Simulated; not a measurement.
Task: All-electron calculation, scalar-relativistic Kohn-Sham, LB94 model potential, spin-polarised, spherical densities, finite nucleus; open shells are filled with parallel spins first (spin-orbit coupling, left out, can overturn this in heavy ions); Fermi nuclear charge, rms radius of each element as measured or else 0.836 A^(1/3) + 0.57 fm. Program: a radial shooting solver on a logarithmic mesh with Libxc functionals. Response by self-consistent Sternheimer equations with the Hartree and adiabatic LDA kernel, the relativistic mass of each level held fixed and spin-orbit coupling left out. For heavy and open-shell atoms this level of theory can miss by tens of per cent. Rank Db6+, Db5+, Db2+, Db3+, Db4+, Db+, Db (NIST ground configurations) by static dipole polarisability, largest first.

Result: Db 59.37, Db+ 33.92, Db2+ 20.65, Db3+ 9.251, Db4+ 5.549, Db5+ 3.588, Db6+ 3.077 bohr^3.

Run times: 7 timed runs behind this took 2.4 to 3 s of wall time each (median 2.7 s), on one thread (processor not recorded).
